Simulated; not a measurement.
Reactions of C₂H₂ClF, SMILES `C=C(F)Cl`.

Calculated with an electronic-structure code (gas phase, PBE0-D4/def2-TZVP geometries, no zero-point term in ΔE). CCSD(T)/CBS adds triple-zeta CCSD(T) − MP2 to the extrapolated MP2 energy (def2 sets, frozen cores). This one scheme is used for every species, atoms too. Open shells (•) are unrestricted, without spin–orbit coupling. Spin–orbit coupling would lower the free atoms: a little for C, Cl, F. def2 core potentials past Kr. For I outer-core shells are correlated without core-valence functions, so the limit isn't a true one: a few kJ/mol of doubt a bond, and 10 to 20 or more in all where bonds break to atoms. One conformer a species, not always the lowest.

(1) Order these by ΔE at CCSD(T)/CBS, lowest first. (Estimate.)
A. `C=C(F)Cl` + HI → `C=C(Cl)I` + H–F
B. `C=C(F)Cl` + `[OH][AlH2]` → `C=[C](F)[AlH][OH]` + HCl
C. `C=C(F)Cl` + H–F → `C=C(F)F` + HCl
D. `C=C(F)Cl` → 2 C• + Cl• + F• + 2 H•

Largest T1 diagnostic: 0.013, for `C=[C](F)[AlH][OH]`.

Answers

(1) B (-17.1 kcal/mol), A (-7.6 kcal/mol), C (+0.5 kcal/mol), D (+550.3 kcal/mol).

Wall-clock times of runs on species here (2 to 9 atoms): PBE0-D4/def2-TZVP relaxation (8 runs), 0.65 to 26 s each; PBE0-D4/def2-TZVP vibrational analysis (8 runs), 1.2 s to 1.9 min each. They ran on 2 threads of Arm Neoverse V1 or Intel Xeon Platinum 8581C (where recorded). Some hosts were shared, so the times are rough. The program was a development build.
